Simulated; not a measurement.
```yaml
crystal:
  periodic: [false, false, false]
  atoms:
    - {symbol: B, position_ang: [-0.170181, 1.047998, -0.491613]}
    - {symbol: C, position_ang: [0.109999, -0.416862, -0.211518]}
    - {symbol: N, position_ang: [0.030531, -1.060877, 0.968699]}
    - {symbol: F, position_ang: [0.436993, -1.281650, -1.162528]}
    - {symbol: H, position_ang: [-1.021720, 1.048409, -1.342670]}
    - {symbol: H, position_ang: [-0.458245, 1.605965, 0.574031]}
    - {symbol: H, position_ang: [0.798012, 1.483604, -1.077150]}
    - {symbol: H, position_ang: [0.287939, -2.024585, 1.030640]}
    - {symbol: H, position_ang: [-0.178953, -0.420958, 1.769236]}
basis:
  gaussian: {orbitals: def2-TZVP}
total_charge: -1
magnetization: {spin_polarized: false, initial_magnetization: 1}
hamiltonian: {xc: {name: PBEsol}}
output: {forces: true}
```

```sh
$ dft run in.yaml --threads 2 --pin off --events-out ev --progress --plain --max-ram 4352MiB
```

It prints (some lines left out):

```
Functional definition: PBEsol
880 factors; their error is unknown
mean field evaluation 1: about -5962.1910 eV, gradient 6.9e1 eV
mean field evaluation 2: about -5935.9840 eV, gradient 1.3e2 eV
mean field evaluation 4: about -5969.9676 eV, gradient 3.2e1 eV
mean field evaluation 8: about -5973.2122 eV, gradient 2.7e0 eV
mean field evaluation 16: about -5973.2792 eV, gradient 5.8e-3 eV
mean field -5973.26478206 eV, -219.5134319165 hartree, gradient 4.3e-6 eV, S^2 0.750000; 4 other end points of the search recorded, 0 dependent functions left out
reference -5973.26482443 eV, -219.5134334735 hartree; 17, 16 occupied and 137, 138 virtual orbitals, 880 factors
Total energy: -5973.26482443 eV, -219.5134334735 hartree
Atom 0 at    -0.170181     1.047998    -0.491613 Å, force     0.170595     0.043826     0.057495 eV/Å
Atom 1 at     0.109999    -0.416862    -0.211518 Å, force    -0.292403     1.587521     0.160030 eV/Å
Atom 2 at     0.030531    -1.060877     0.968699 Å, force    -1.231315     0.449205     2.796545 eV/Å
Atom 3 at     0.436993    -1.281650    -1.162528 Å, force     0.761824    -1.839159    -2.101361 eV/Å
Atom 4 at    -1.021720     1.048409    -1.342670 Å, force    -1.054599     0.527126    -0.512848 eV/Å
Atom 5 at    -0.458245     1.605965     0.574031 Å, force    -0.055636     0.239243    -0.071088 eV/Å
Atom 6 at     0.798012     1.483604    -1.077150 Å, force     0.746612     0.841695    -0.206760 eV/Å
Atom 7 at     0.287939    -2.024585     1.030640 Å, force     0.445876    -0.654100     0.538104 eV/Å
Atom 8 at    -0.178953    -0.420958     1.769236 Å, force     0.509047    -1.195357    -0.660116 eV/Å
Dipole moment:     0.168792    -1.190064     0.537452 e Å
```

It took 7.5 s on 2 threads of an Arm Neoverse V1 on a shared host, with 0.28 GiB of host memory at the peak.
